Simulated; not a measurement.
Reactions of `CC[Se]B(O)O`.

Program: an electronic-structure code. Geometries: PBE0-D4/def2-TZVP. ΔE: electronic, gas phase. CCSD(T)/CBS is the MP2 limit (def2-TZVPP, def2-QZVPP) plus CCSD(T) − MP2 in def2-TZVPP, frozen cores. This one scheme is used for every species. Functionals use def2-TZVPP. def2 core potentials past Kr. For Ge, In, Se, Te outer-core shells are correlated without core-valence functions, which leaves a few kJ/mol of doubt a bond. Scalar relativity is left out up to krypton. Each species was taken in one conformer, which may not be the lowest.

```tsv
reaction	ωB97X-V (kcal/mol)	CCSD/CBS(def2) (kcal/mol)	PBE-D4 (kcal/mol)
`CC[Se]B(O)O` + `O[Si](Cl)(Cl)Cl` → `OB(O)O[Si](Cl)(Cl)Cl` + `CC[SeH]`	-16.8	-16.9	-13.9
`CC[Se]B(O)O` + `[SiH3][CH]1[NH][AlH]1` → `C[N]1[AlH][CH]1[SiH3]` + `C[Se]B(O)O`	5.2	6.1	4.2
`CC[Se]B(O)O` + `c1ccsc1` → `OB(O)c1ccsc1` + `CC[SeH]`	7.4	7.7	7.6
`CC[Se]B(O)O` + `[CH3][In]([F])[F]` → `C[Se]B(O)O` + `C[CH2][In]([F])[F]`	4.0	3.8	3.4
`CC[Se]B(O)O` + `C=CCN` → `NCB(O)O` + `C=C[Se]CC`	9.5	10.5	7.5
`CC[Se]B(O)O` + `[CH3][Al]([CH3])[OH]` → `[CH3][Al]([CH3])[O]B(O)O` + `CC[SeH]`	-18.5	-18.7	-15.6
`CC[Se]B(O)O` + `[OH][AlH][Cl]` → `C[O][AlH][Cl]` + `C[Se]B(O)O`	13.6	15.2	14.2
`CC[Se]B(O)O` + `[OH][GeH3]` → `OB(O)[O][GeH3]` + `CC[SeH]`	-19.0	-19.2	-15.9
`CC[Se]B(O)O` + `CSS` → `CSSB(O)O` + `CC[SeH]`	-3.1	-2.1	-4.0
`CC[Se]B(O)O` + `CC(C)[TeH]` → `CC[SeH]` + `CC(C)[Te]B(O)O`	4.0	3.7	3.4
```

Task: Give the CCSD(T)/CBS values in the same order. (Estimate.)

Result: Computed: -15.8, 6.0, 7.9, 3.9, 9.9, -17.5, 15.6, -18.2, -2.5, 3.5 kcal/mol.

Largest T1 diagnostic: 0.016, for `[CH3][In]([F])[F]`.

Wall-clock times of runs on species here (5 to 16 atoms): PBE-D4/def2-TZVPP single point (24 runs), 0.4 to 5.5 s each on 2 to 4 threads, plus one NVIDIA H100 GPU for 6 of the runs; PBE0-D4/def2-TZVP vibrational analysis (17 runs), 11 s to 4.7 min each on 2 to 4 threads, plus one NVIDIA H100 GPU for one of the runs. They ran on various AMD EPYC, Arm Neoverse and Intel Xeon processors (where recorded). Some hosts and some GPUs were shared, so the times are rough. The program was a development build.
